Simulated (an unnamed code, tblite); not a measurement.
Forces on AlEt2Me (C5H13Al) at its PBE0-D4/def2-SVP geometry. Total charge 0; singlet.

The xTB rows come from tblite. LC-ωPBE has ω = 0.4 bohr⁻¹.

GFN1-xTB (tblite), largest force 0.63 eV/Å:

```xyz
19
positions Å, forces eV/Å
Al    0.243   -0.158    0.293    0.012   -0.019    0.014
C    -1.149    1.107    0.895   -0.110    0.394    0.073
C    -2.481    0.425    1.233   -0.579   -0.182    0.163
H    -1.315    1.863    0.106   -0.114   -0.011    0.147
H    -0.789    1.667    1.777   -0.165    0.001   -0.048
H    -3.254    1.144    1.556    0.261   -0.044   -0.086
H    -2.900   -0.118    0.369    0.189    0.123    0.128
H    -2.376   -0.309    2.051    0.092    0.158   -0.184
C     0.394   -0.621   -1.620   -0.137   -0.233   -0.328
C     1.484    0.171   -2.356    0.400    0.279   -0.385
H    -0.580   -0.454   -2.115    0.158   -0.029   -0.110
H     0.599   -1.703   -1.721    0.009    0.112   -0.127
H     1.557   -0.103   -3.423   -0.120   -0.042    0.248
H     1.300    1.258   -2.324   -0.039   -0.248    0.080
H     2.483    0.003   -1.919   -0.250   -0.015   -0.001
C     1.492   -0.935    1.595    0.426   -0.167    0.411
H     2.363   -0.268    1.729   -0.116   -0.135   -0.005
H     1.891   -1.913    1.280   -0.040    0.123    0.141
H     1.039   -1.054    2.593    0.124   -0.065   -0.131
```

GFN2-xTB (tblite), largest force 0.71 eV/Å:

```
Al 0.100 -0.103 0.121
C -0.076 0.231 0.016
C -0.663 -0.172 0.187
H -0.147 -0.019 0.180
H -0.196 -0.026 -0.091
H 0.293 -0.124 -0.104
H 0.285 0.208 0.256
H 0.108 0.278 -0.328
C -0.100 -0.124 -0.199
C 0.453 0.287 -0.456
H 0.180 -0.028 -0.118
H 0.012 0.172 -0.151
H -0.095 -0.003 0.323
H -0.028 -0.426 0.099
H -0.438 0.004 -0.044
C 0.377 -0.083 0.317
H -0.177 -0.245 0.036
H -0.061 0.209 0.159
H 0.171 -0.037 -0.203
```

LC-ωPBE/def2-TZVP (unnamed code), largest force 0.36 eV/Å:

```
Al -0.004 0.002 -0.006
C 0.111 0.242 -0.005
C -0.291 -0.128 0.073
H 0.029 -0.234 0.248
H -0.124 -0.180 -0.267
H 0.271 -0.210 -0.108
H 0.148 0.170 0.257
H -0.009 0.228 -0.257
C -0.185 -0.191 -0.050
C 0.224 0.161 -0.168
H 0.312 -0.043 0.134
H -0.053 0.339 0.023
H -0.046 0.066 0.350
H 0.043 -0.339 0.005
H -0.321 0.042 -0.115
C 0.162 -0.065 0.148
H -0.273 -0.204 -0.044
H -0.135 0.311 0.101
H 0.139 0.032 -0.320
```

Wall times with 19 atoms in the input: LC-wPBE/def2-TZVP single point in the unnamed code, 7.5 s on one NVIDIA H100 GPU, with 2 threads of AMD EPYC 7R13. The hosts and some GPUs were shared, and the unnamed code was a development build.
